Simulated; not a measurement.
Basis-set extrapolation for C4H7Al (`C[C]1=C[CH2][AlH]1`) (PBE0-D4/def2-TZVP geometry, frozen core). Multiplicity 1, RHF reference.

|  | def2-TZVPP | def2-QZVPP |
| --- | --- | --- |
| HF | -397.479920 | -397.493767 |
| MP2 correlation | -0.736745 | -0.783622 |
| CCSD(T) correlation | -0.814393 | not run |

Energies in hartree. Use E(X) = E(∞) + A·exp(−7.88·√X) for Hartree–Fock and E(X) = E(∞) + B·X^(−2.97) for correlation, with X = 3 and 4, and add CCSD(T) minus MP2 of the smaller set to the MP2 limit.

Task: What is the CCSD(T) energy at the basis-set limit?

Result: HF limit: -397.493767 + (-0.013847) × 0.13774 = -397.49567. MP2 limit: -0.783622 + (-0.046877) × 0.74074 = -0.81835. Higher-order term: -0.814393 − (-0.736745) = -0.07765. Total: -398.39167 hartree, 2.65 eV below CCSD(T)/def2-TZVPP.

Wall times of runs on this molecule (12 atoms): PBE0-D4/def2-TZVPP single point, 2.9 s; CCSD(T)/def2-TZVPP single point, 2 min. They ran on 4 threads of Arm Neoverse V1. The hosts were shared, and the program was a development build.
